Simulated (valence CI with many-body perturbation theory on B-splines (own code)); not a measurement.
Forbidden lines of Fl63+

Computed by valence CI with perturbative core correlation (CI+MBPT): five valence electrons over a frozen Dirac-Fock core [Kr] 4d10, radial functions for each j: 7 s, 7 p, 7 d, 7 f, 4 g, 2 h, with the one-electron correlation potential Σ1 (screened to all orders), the two-electron term Σ2, the three-electron term Σ3, Breit, model QED; selected single and double excitations, second order for the rest, scaled by the run's own slope (own B-spline code, finite nucleus).

No measured spectrum was set against this ion. As an estimate, large intervals hold to a few tenths of a per cent, small ones and those within an open d or f shell to about a per cent. Among the levels kept, up to 960 cm⁻¹ of a level comes from second order outside the variational space, and about a tenth of that is noise between levels of different J, which matters for small intervals. Only levels of the ground parity were solved; by the run's estimate the other parity begins above the list, which can be wrong where configurations are misplaced. The start configuration was taken from a lighter ion of the sequence.

Lines 1 to 50 of 120 in falling wavelength, among levels below 238.67 eV, chosen from the decays that carry over 1 % of a level's rate. Wavelengths and rates use the calculated energies. Electric multipoles are in the length gauge, E1 and E2 with the static RPA response of the core. Weak lines are less certain than strong ones. Lines between different terms over intervals too small for the method are left out, as are lines whose strength nearly cancels. Branching is blank where the lifetime is uncertain.

Levels are named by their leading jj configuration (3d3/2^4 stands for four electrons in 3d with j = 3/2), which in mixed levels can hold well under half, so a name can repeat and another be missing. Letters in brackets count levels of one name in rising energy.

| λ vac (Å) | Upper | Lower | Type | A (s⁻¹) | Branch % |
| --- | --- | --- | --- | --- | --- |
| 7689 | (4f5/2^4 4f7/2) J=11/2 [a] | (4f5/2^4 4f7/2) J=9/2 [a] | M1 | 2.63e+01 | 100.0 |
| 4414 | (4f5/2^4 4f7/2) J=1/2 | (4f5/2^4 4f7/2) J=3/2 [a] | M1 | 4.40e+02 | 70.3 |
| 3717 | (4f5/2^4 4f7/2) J=9/2 [b] | (4f5/2^4 4f7/2) J=7/2 [b] | M1 | 2.54e+02 | 4.7 |
| 2941 | (4f5/2^4 4f7/2) J=11/2 [b] | (4f5/2^4 4f7/2) J=9/2 [b] | M1 | 3.11e+02 | 8.2 |
| 2842 | (4f5/2^3 4f7/2^2) J=21/2 | (4f5/2^3 4f7/2^2) J=17/2 [a] | E2 | 8.54e-08 |  |
| 2768 | (4f5/2^4 4f7/2) J=13/2 | (4f5/2^4 4f7/2) J=15/2 | M1 | 3.51e+02 | 99.1 |
| 2666 | (4f5/2^3 4f7/2^2) J=19/2 | (4f5/2^3 4f7/2^2) J=17/2 [a] | M1 | 6.11e+02 | 92.6 |
| 2239 | (4f5/2^3 4f7/2^2) J=17/2 [b] | (4f5/2^3 4f7/2^2) J=17/2 [a] | M1 | 2.18e+01 | 1.7 |
| 1695 | (4f5/2^4 4f7/2) J=9/2 [b] | (4f5/2^4 4f7/2) J=11/2 [a] | M1 | 6.80e+02 | 12.6 |
| 1616 | (4f5/2^3 4f7/2^2) J=17/2 [b] | (4f5/2^3 4f7/2^2) J=15/2 [a] | M1 | 1.43e+01 | 1.1 |
| 1557 | (4f5/2^4 4f7/2) J=9/2 [a] | (4f5/2^4 4f7/2) J=7/2 [a] | M1 | 4.12e+03 | 97.2 |
| 1389 | (4f5/2^4 4f7/2) J=9/2 [b] | (4f5/2^4 4f7/2) J=9/2 [a] | M1 | 8.28e+02 | 15.3 |
| 1162 | (4f5/2^4 4f7/2) J=11/2 [b] | (4f5/2^4 4f7/2) J=13/2 | M1 | 2.17e+03 | 57.3 |
| 1153 | (4f5/2^3 4f7/2^2) J=5/2 [c] | (4f5/2^3 4f7/2^2) J=3/2 [a] | M1 | 5.54e+03 | 1.2 |
| 1075 | (4f5/2^4 4f7/2) J=11/2 [b] | (4f5/2^4 4f7/2) J=11/2 [a] | M1 | 1.01e+03 | 26.5 |
| 1054 | (4f5/2^4 4f7/2) J=7/2 [b] | (4f5/2^4 4f7/2) J=5/2 [a] | M1 | 9.96e+03 | 25.9 |
| 985.5 | (4f5/2^3 4f7/2^2) J=15/2 [c] | (4f5/2^3 4f7/2^2) J=15/2 [a] | M1 | 2.34e+03 | 1.0 |
| 943.4 | (4f5/2^4 4f7/2) J=11/2 [b] | (4f5/2^4 4f7/2) J=9/2 [a] | M1 | 3.00e+02 | 7.9 |
| 914.8 | (4f5/2^4 4f7/2) J=7/2 [b] | (4f5/2^4 4f7/2) J=7/2 [a] | M1 | 5.75e+03 | 14.9 |
| 766.5 | (4f5/2^4 4f7/2) J=5/2 [b] | (4f5/2^4 4f7/2) J=3/2 [a] | M1 | 5.17e+03 | 5.0 |
| 765.4 | (4f5/2^4 4f7/2) J=3/2 [b] | (4f5/2^4 4f7/2) J=1/2 | M1 | 4.59e+02 | 2.3 |
| 734.1 | (4f5/2^4 4f7/2) J=9/2 [b] | (4f5/2^4 4f7/2) J=7/2 [a] | M1 | 3.63e+03 | 67.2 |
| 716.8 | (4f5/2^4 4f7/2) J=5/2 [b] | (4f5/2^4 4f7/2) J=5/2 [a] | M1 | 5.21e+03 | 5.0 |
| 710.4 | (4f5/2^4 4f7/2) J=7/2 [c] | (4f5/2^4 4f7/2) J=5/2 [b] | M1 | 4.78e+03 | 10.3 |
| 652.3 | (4f5/2^4 4f7/2) J=3/2 [b] | (4f5/2^4 4f7/2) J=3/2 [a] | M1 | 1.01e+03 | 5.0 |
| 649.3 | (4f5/2^4 4f7/2) J=5/2 [b] | (4f5/2^4 4f7/2) J=7/2 [a] | M1 | 4.22e+03 | 4.1 |
| 630.7 | (4f5/2^4 4f7/2) J=7/2 [c] | (4f5/2^4 4f7/2) J=9/2 [b] | M1 | 2.35e+03 | 5.1 |
| 615.9 | (4f5/2^4 4f7/2) J=3/2 [b] | (4f5/2^4 4f7/2) J=5/2 [a] | M1 | 1.06e+03 | 5.3 |
| 539.2 | (4f5/2^4 4f7/2) J=7/2 [c] | (4f5/2^4 4f7/2) J=7/2 [b] | M1 | 1.08e+03 | 2.3 |
| 433.8 | (4f5/2^4 4f7/2) J=7/2 [c] | (4f5/2^4 4f7/2) J=9/2 [a] | M1 | 4.53e+03 | 9.8 |
| 413.3 | (4f5/2^3 4f7/2^2) J=13/2 [a] | (4f5/2^4 4f7/2) J=11/2 [b] | M1 | 1.94e+04 | 1.7 |
| 385.6 | (4f5/2^3 4f7/2^2) J=7/2 [a] | (4f5/2^4 4f7/2) J=9/2 [b] | M1 | 2.88e+04 | 1.4 |
| 372.9 | (4f5/2^3 4f7/2^2) J=11/2 [a] | (4f5/2^4 4f7/2) J=9/2 [b] | M1 | 5.01e+04 | 4.0 |
| 367.9 | (4f5/2^3 4f7/2^2) J=9/2 [b] | (4f5/2^4 4f7/2) J=11/2 [b] | M1 | 4.41e+04 | 4.4 |
| 367.6 | (4f5/2^3 4f7/2^2) J=5/2 [b] | (4f5/2^4 4f7/2) J=5/2 [b] | M1 | 7.66e+04 | 4.7 |
| 363.0 | (4f5/2^3 4f7/2^2) J=3/2 [b] | (4f5/2^4 4f7/2) J=3/2 [b] | M1 | 1.14e+05 | 14.1 |
| 356.8 | (4f5/2^4 4f7/2) J=7/2 [c] | (4f5/2^4 4f7/2) J=5/2 [a] | M1 | 2.14e+03 | 4.6 |
| 349.4 | (4f5/2^3 4f7/2^2) J=7/2 [a] | (4f5/2^4 4f7/2) J=7/2 [b] | M1 | 1.56e+05 | 7.6 |
| 339.3 | (4f5/2^4 4f7/2) J=7/2 [c] | (4f5/2^4 4f7/2) J=7/2 [a] | M1 | 1.51e+03 | 3.3 |
| 335.2 | (4f5/2^3 4f7/2^2) J=3/2 [b] | (4f5/2^4 4f7/2) J=5/2 [b] | M1 | 1.30e+05 | 16.2 |
| 329.7 | (4f5/2^3 4f7/2^2) J=7/2 [b] | (4f5/2^4 4f7/2) J=9/2 [b] | M1 | 1.95e+04 | 2.2 |
| 327.0 | (4f5/2^3 4f7/2^2) J=9/2 [b] | (4f5/2^4 4f7/2) J=9/2 [b] | M1 | 3.13e+05 | 31.5 |
| 324.8 | (4f5/2^3 4f7/2^2) J=9/2 [a] | (4f5/2^4 4f7/2) J=9/2 [a] | M1 | 1.74e+05 | 7.1 |
| 322.8 | (4f5/2^3 4f7/2^2) J=9/2 [d] | (4f5/2^4 4f7/2) J=11/2 [b] | M1 | 7.69e+04 | 7.5 |
| 321.5 | (4f5/2^3 4f7/2^2) J=11/2 [c] | (4f5/2^4 4f7/2) J=11/2 [b] | M1 | 6.10e+05 | 62.0 |
| 321.5 | (4f5/2^3 4f7/2^2) J=15/2 [a] | (4f5/2^4 4f7/2) J=13/2 | M1 | 1.38e+05 | 11.3 |
| 315.7 | (4f5/2^3 4f7/2^2) J=5/2 [b] | (4f5/2^4 4f7/2) J=7/2 [b] | M1 | 1.61e+05 | 9.9 |
| 312.3 | (4f5/2^3 4f7/2^2) J=11/2 [a] | (4f5/2^4 4f7/2) J=13/2 | M1 | 1.87e+04 | 1.5 |
| 312.2 | (4f5/2^3 4f7/2^2) J=9/2 [c] | (4f5/2^4 4f7/2) J=9/2 [b] | M1 | 2.69e+04 | 3.9 |
| 308.9 | (4f5/2^3 4f7/2^2) J=11/2 [b] | (4f5/2^4 4f7/2) J=9/2 [b] | M1 | 2.07e+04 |  |

Run time: the calculation behind this took 4.3 min (wall time) on one thread of Intel Xeon at 2.3 GHz. The host was shared with other jobs.
